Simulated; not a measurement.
Results of a calculation; reference values are marked as such.
Kinetic energies: the exact non-interacting value of the Kohn-Sham orbitals and orbital-free approximations, in hartree. Species: Bh [Rn] 5f14 6d5 7s2; Dy65+ 1s1; O+ [He] 2s2 2p3. Level of theory: non-relativistic Kohn-Sham, exchange-only LDA, spin-polarised, spherical densities, point nucleus (a radial shooting solver on a logarithmic mesh with Libxc functionals). Every spin shell is full or empty, so the densities are truly spherical. Functionals are evaluated on that one density, not self-consistently.

| functional | Bh | Dy65+ | O+ |
|---|---|---|---|
| exact | 36715.9 | 2175.07 | 73.5558 |
| Thomas-Fermi | 35177 | 1996.3 | 66.975 |
| von Weizsacker | 11775 | 2175.1 | 57.757 |
| TF + vW | 46953 | 4171.3 | 124.73 |
| TF + vW/9 | 36486 | 2238.0 | 73.393 |
| TF + vW/5 | 37533 | 2431.3 | 78.527 |
| LC94 | 36731 | 2226.7 | 73.633 |
| APBEK | 36736 | 2223.1 | 73.692 |
| Perdew 92 | 36488 | 2238.4 | 73.405 |
| Thakkar | 36404 | 2230.8 | 73.667 |
| Pearson | 36441 | 2127.0 | 71.357 |
| LKT | 41953 | 3541.1 | 105.36 |
| PG1 | 40787 | 3382.3 | 100.37 |
| DePristo-Kress | 36643 | 2242.5 | 73.092 |
| Ernzerhof | 36551 | 2324.5 | 74.409 |

Cost: 3 timed runs behind this took 0.07 to 0.53 s of wall time each, on one thread (processor not recorded).
